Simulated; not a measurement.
Reaction (formal hydrolysis of the Al–B bond): `C[BH][Al]([OH])[F]` + H₂O → `[OH][Al]([OH])[F]` + `BC`

Calculated with an electronic-structure code (gas phase, PBE0-D4/def2-TZVP geometries, no zero-point term in ΔE). CBS: MP2 limit from def2 TZ/QZ plus the TZ coupled-cluster correction, frozen cores. This one scheme is used for every species. DFT in def2-TZVPP. B3LYP here is the variant with VWN-RPA as its local correlation; programs differ in this. Each species was taken in one conformer, which may not be the lowest.

```
         level  ΔE (kcal/mol)
         B3LYP          -38.0
MP2/def2-TZVPP          -39.6
```

What does CCSD(T)/CBS give? (Best estimate.)

The program gave: -36.7 kcal/mol. The listed levels differ from it by -1.3, -2.9 kcal/mol.

Largest T1 diagnostic among the species: 0.012.

From PBE to PBE0 (25 % exact exchange), in def2-TZVPP and without D4, ΔE moves by −1.5 kcal/mol. Leaving LDA and LC-ωPBE aside and taking each functional with its dispersion term where it has one, the values, not all of them listed here, spread over 6.4 kcal/mol, from BHLYP-D4 to PBE-D4. In def2-TZVPP, CCSD(T) changes the Hartree–Fock value by +4.7 kcal/mol (the triples alone add +0.6 kcal/mol) and MP2 changes it by +2.3 kcal/mol.

CCSD(T)/CBS has its own doubt, a few kJ/mol and more with outer-core shells, so smaller differences from it don't rank the levels.

Wall-clock times of runs on species here (3 to 10 atoms): PBE0-D4/def2-TZVPP single point (4 runs), 0.2 to 3.2 s each; LC-wPBE/def2-TZVPP single point (2 runs), 1.5 to 2.2 s each; PBE0-D4/def2-TZVP relaxation (4 runs), 0.8 to 28 s each; PBE0-D4/def2-TZVP vibrational analysis (4 runs), 0.8 s to 1.9 min each. They ran on 2 to 4 threads of Arm Neoverse V1 (where recorded). Some hosts were shared, and the program was a development build.
